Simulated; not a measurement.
Calculated with an electronic-structure code (gas phase, PBE0-D4/def2-TZVP geometries, no zero-point term in ΔE). CCSD(T)/CBS adds triple-zeta CCSD(T) − MP2 to the extrapolated MP2 energy (def2 sets, frozen cores). This one scheme is used for every species. Functionals use def2-TZVPP. One conformer a species, not always the lowest.

Reaction (ligand exchange at the Al–Cl bond): `[Cl][Al]1[CH2][CH2]1` + NH₃ → `[NH2][Al]1[CH2][CH2]1` + HCl

| species | BLYP energy (Eh) |
| --- | --- |
| `[Cl][Al]1[CH2][CH2]1` | -781.26345 |
| NH₃ | -56.56118 |
| `[NH2][Al]1[CH2][CH2]1` | -376.98428 |
| HCl | -460.81404 |

Work out ΔE.

ΔE = (-376.98428) + (-460.81404) − (-781.26345) − (-56.56118) = 0.02631 Eh = +69.1 kJ/mol. CCSD(T)/CBS gives +71.3 kJ/mol.

Largest T1 diagnostic among the species: 0.011.

Leaving LDA and LC-ωPBE aside and taking each functional with its dispersion term where it has one, the values, not all of them listed here, spread over 9.4 kJ/mol, from CAM-B3LYP-D4 to B97M-V. LDA lies −9.2 kJ/mol from PBE without D4. At CCSD(T), def2-SVP lies −4.3 kJ/mol from the extrapolated value and def2-TZVPP −1.9 kJ/mol.

Wall times of runs on species here (2 to 10 atoms): PBE0-D4/def2-TZVPP single point (4 runs), 0.2 to 3.2 s each; PBE0-D4/def2-TZVP vibrational analysis (4 runs), 1.5 s to 2 min each. They ran on 2 threads of various AMD EPYC and Intel Xeon processors (where recorded). Some hosts were shared, so the times are rough. The program was a development build.
